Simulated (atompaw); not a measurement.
Cutoff test, Th, PAW (atompaw)

* Element: thorium (Th)
* Generator: atompaw 4.2.0.5
* Type: PAW
* Functional: LDA (PW92)
* Relativity: scalar-relativistic
* Frozen core: [Xe] 4f14 5d10
* Valence charge: 12
* Reference configuration: 5f1 6s2 6p6 6d1 7s2 7p0
* Partial waves: 6s (bound): rc 2.10 bohr; 7s (bound): rc 2.50 bohr; 6p (bound): rc 2.65 bohr; 7p (bound, empty): rc 3.00 bohr; 6d (bound): rc 3.00 bohr; 6d channel at 2.4 Ry: rc 3.00 bohr; 5f (bound): rc 1.40 bohr; 5f channel at 1.7 Ry: rc 3.00 bohr
* Local potential: bessel scheme, radius 2.55 bohr
* Core correction: smooth core density matched at 2.20 bohr
* Augmentation charge: besselshape compensation charge, radius 2.90 bohr; PAW radius 3.00 bohr; waves and projectors: custom rrkj vanderbiltortho

The pseudo-atom Hamiltonian at the reference potential is diagonalised in spherical Bessel functions j_l(qr) that vanish at 20 bohr, with q² up to the cutoff. All-electron valence levels (Ry): 6s -3.2019, 7s -0.3108, 6p -1.5835, 7p -0.0920, 6d -0.1832, 5f -0.1038.

**Question.** How do the lowest levels (Ry) of each channel move with the cutoff, and are there ghosts?

**Answer.**

```tsv
cutoff (Ry)	s #1	s #2	p #1	p #2	d #1	f #1	Σ f·Δε (mRy)
8	-3.1932	-0.3026	-1.5760	-0.0798	-0.1808	0.0933	278.8
12	-3.2013	-0.3094	-1.5832	-0.0900	-0.1831	0.0933	203.3
15	-3.2017	-0.3105	-1.5833	-0.0918	-0.1831	0.0933	199.8
21	-3.2018	-0.3108	-1.5835	-0.0919	-0.1832	0.0932	197.6
30	-3.2018	-0.3108	-1.5836	-0.0920	-0.1832	0.0928	196.8
40	-3.2018	-0.3108	-1.5836	-0.0920	-0.1832	0.0602	164.1
45	-3.2019	-0.3108	-1.5836	-0.0920	-0.1832	-0.0331	70.7
55	-3.2019	-0.3108	-1.5836	-0.0920	-0.1832	-0.0874	16.4
70	-3.2019	-0.3108	-1.5836	-0.0920	-0.1832	-0.1026	1.2
80	-3.2019	-0.3108	-1.5836	-0.0920	-0.1832	-0.1029	0.9
100	-3.2019	-0.3108	-1.5836	-0.0920	-0.1832	-0.1034	0.4
400	-3.2019	-0.3108	-1.5836	-0.0920	-0.1832	-0.1038	0.0
```

Result: no extra level below or beside the all-electron valence levels (s, p, d, f tested); 10 mRy is reached at 60 Ry and 1 mRy at 80 Ry.

The atompaw run behind this took 15 s (wall time) on one thread (processor not recorded).
